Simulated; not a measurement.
All-electron atom: Rn I in [Rn] (the NIST ground configuration). All-electron calculation, scalar-relativistic Kohn-Sham, PBEsol, spin-polarised, spherical densities, finite nucleus; Fermi nuclear charge, rms radius 5.6915 fm. Program: a radial shooting solver on a logarithmic mesh with Libxc functionals.

Normalised radial functions P(r) = r R(r), r in bohr:

r	5p	5d	6s
0.001688	0.0088	0.0001	0.0636
0.002642	0.0181	0.0002	0.0811
0.004168	0.0371	0.0007	0.0968
0.006577	0.0742	0.0024	0.1011
0.01038	0.1404	0.0078	0.0782
0.01637	0.2401	0.0241	0.0113
0.02562	0.3390	0.0674	-0.0903
0.04043	0.3231	0.1666	-0.1550
0.06379	0.0222	0.3233	-0.0482
0.1006	-0.4339	0.3997	0.1850
0.1588	-0.2940	0.0953	0.1117
0.2485	0.5585	-0.4817	-0.2771
0.3921	0.3952	-0.3952	-0.0381
0.6186	-0.9728	0.6055	0.4617
0.9761	-1.1278	1.1020	-0.1648
1.54	-0.3453	0.6181	-0.8571
2.43	-0.0290	0.1402	-0.5756
3.803	-0.0005	0.0114	-0.1404
6	0.0000	0.0002	-0.0101

5p: eigenvalue -127.74 eV, 3 radial nodes at r = 0.0652, 0.187, 0.450 bohr, <r> = 0.871 bohr, 90 % of the charge inside 1.25 bohr. 5d: eigenvalue -46.254 eV, 2 radial nodes at r = 0.171, 0.480 bohr, <r> = 1.08 bohr, 90 % of the charge inside 1.59 bohr. 6s: eigenvalue -21.907 eV, 5 radial nodes at r = 0.0173, 0.0702, 0.181, 0.402, 0.905 bohr, <r> = 1.86 bohr, 90 % of the charge inside 2.69 bohr.

Time and hardware: the calculation behind this took 0.56 s of wall time on one thread (processor not recorded).
